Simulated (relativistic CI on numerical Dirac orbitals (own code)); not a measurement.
Method of calculation: Dirac-Coulomb-Breit CI, KLI orbitals optimised for each configuration, model QED, unscaled Slater integrals (own radial code, finite nucleus).

The strongest absorption lines from the ground level of an ion, among the configurations computed and to levels below about 9080 eV (vacuum wavelength in Å, gf): 1.8473 (0.081), 1.8889 (0.071), 2.5270 (0.22), 2.6241 (0.0027), 2.6899 (0.26), 5.4597 (0.00031), 13.181 (0.73), 63.413 (0.05).

**Question.** Which ion is it?
A. Pa⁷⁹⁺
B. Au⁶⁷⁺
C. At⁷³⁺
D. Ta⁶¹⁺

**Answer.** C. At⁷³⁺ has 12 electrons and the ground level 3s² ¹S0; the strongest line goes to 3s3p ¹P°1. The pattern of lines fixes the number of electrons, and along that sequence the line energies rise steadily with the charge (about as its square where n changes within one kind of shell, about linearly where n is kept but much faster in heavy ions where fine structure, which grows about as Z⁴, sets the gap, and irregularly where shells cross), which fixes Z. Configurations outside the model, such as inner-shell arrays, can give stronger lines. At this charge energies of transitions that change n are usually good to better than 1 %, and those within a shell (Δn = 0) to a few per cent.

LS names give the leading component of a level, which can be under half, so a name can repeat, a term be missing and a line seem to break the LS rules.

Cost: the run behind this took 0.49 s of wall time on one thread (processor not recorded).
